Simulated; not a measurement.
`C=C[Si](N)(O)Cl` and `N[Si](O)(F)Cl` differ in one atom or group.

PBE0-D4/def2-TZVP geometries, multiplicity 1. Each molecule was computed in one conformer, which needn't be the lowest.

| property | `C=C[Si](N)(O)Cl` |
| --- | --- |
| size of the dipole moment (PBE/def2-TZVPP) / D | 2.92 |
| LUMO energy (PBE0/def2-TZVPP) / eV | -0.72 |
| HOMO–LUMO gap (ωB97M-V/def2-TZVPP) / eV | 11.62 |
| HOMO energy (ωB97M-V/def2-TZVPP) / eV | -10.25 |
| HOMO energy (PBE/def2-TZVPP) / eV | -6.44 |
| HOMO–LUMO gap (PBE/def2-TZVPP) / eV | 4.73 |

What does the change do to each property? (An estimate is asked.)

Computed: 
```tsv
property	`N[Si](O)(F)Cl`	shift
size of the dipole moment (PBE/def2-TZVPP) / D	3.04	0.12
LUMO energy (PBE0/def2-TZVPP) / eV	0.45	1.17
HOMO–LUMO gap (ωB97M-V/def2-TZVPP) / eV	12.66	1.04
HOMO energy (ωB97M-V/def2-TZVPP) / eV	-10.76	-0.51
HOMO energy (PBE/def2-TZVPP) / eV	-6.79	-0.35
HOMO–LUMO gap (PBE/def2-TZVPP) / eV	6.37	1.64
```

With PBE0 the HOMO falls by 0.46 eV and the LUMO rises by 1.17 eV, so the gap widens by about 1.63 eV. PBE moves the HOMO by -0.35 eV and ωB97M-V by -0.51 eV. Dipoles are sizes alone; their direction can turn.

Positive LUMOs are unbound, so they and the gaps depend on the basis.

Wall-clock times of runs on species here (8 to 12 atoms): PBE0-D4/def2-TZVPP single point (2 runs), 2.6 to 3.8 s each on 2 to 4 threads, plus one NVIDIA H100 GPU for one of the runs; PBE0-D4/def2-TZVP vibrational analysis, 2 min on 4 threads. They ran on AMD EPYC 7R13 or AMD EPYC 7R43. The hosts and some GPUs were shared, and the program was a development build.
